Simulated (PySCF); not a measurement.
Isomers of C3H12Si4, mass 160.002 u with the commonest isotopes. The calculation used PBE0/pcSseg-1 in PySCF (dipole) on a GFN2-xTB geometry, gas phase. One conformer each, none proved a minimum here; rigid rotors.

Question: Order these by rotational constant C, largest first.
A. `[CH2:1]=[CH:2][Si@@H:3]1[SiH2:4][SiH2:5][Si@@H:6]1[CH3:7]` with C1–C2–Si3–Si4 33°
B. `[CH3:1]/[CH:2]=[CH:3]/[SiH:4]1[SiH2:5][SiH2:6][SiH2:7]1` with C2–C3–Si4–Si5 -130°
C. `[CH:1]#[C:2][Si@@H:3]([CH3:4])[SiH:5]([SiH3:6])[SiH3:7]` with C2–Si3–Si5–Si6 -63°

Answer: A (749.2 MHz), C (647.3 MHz), B (516.4 MHz).

Question: Order these by dipole moment, smallest first.
A. `[CH3:1]/[CH:2]=[CH:3]/[SiH:4]1[SiH2:5][SiH2:6][SiH2:7]1` with C2–C3–Si4–Si5 -130°
B. `[CH2:1]=[CH:2][Si@@H:3]1[SiH2:4][SiH2:5][Si@@H:6]1[CH3:7]` with C1–C2–Si3–Si4 33°
C. `[CH:1]#[C:2][Si@@H:3]([CH3:4])[SiH:5]([SiH3:6])[SiH3:7]` with C2–Si3–Si5–Si6 -63°

Answer: C (0.57 D), B (1.15 D), A (1.53 D).

Question: Order these by rotational constant A, largest first.
A. `[CH:1]#[C:2][Si@@H:3]([CH3:4])[SiH:5]([SiH3:6])[SiH3:7]` with C2–Si3–Si5–Si6 -63°
B. `[CH2:1]=[CH:2][Si@@H:3]1[SiH2:4][SiH2:5][Si@@H:6]1[CH3:7]` with C1–C2–Si3–Si4 33°
C. `[CH3:1]/[CH:2]=[CH:3]/[SiH:4]1[SiH2:5][SiH2:6][SiH2:7]1` with C2–C3–Si4–Si5 -130°

Answer: C (2114 MHz), B (1293 MHz), A (1161 MHz).

```csv
SMILES,point group,Ia (u·Å²),Ib (u·Å²),Ic (u·Å²),κ,μa (D),μb (D),μc (D)
C/C=C/[SiH]1[SiH2][SiH2][SiH2]1,Cs,239.12,847.85,978.62,-0.90,1.52,0.00,0.12
C#C[Si@@H](C)[SiH]([SiH3])[SiH3],C1,435.35,656.78,780.78,-0.52,0.39,0.41,0.09
C=C[Si@@H]1[SiH2][SiH2][Si@@H]1C,C1,390.93,466.70,674.59,0.23,0.77,0.76,0.41
```

Run times: 3 timed runs behind this (PBE0/pcSseg-1 NMR shielding; inputs of 19 atoms) took 59 to 79 s of wall time each, on one thread of Arm Neoverse V1. The hosts were shared, so the times are rough.
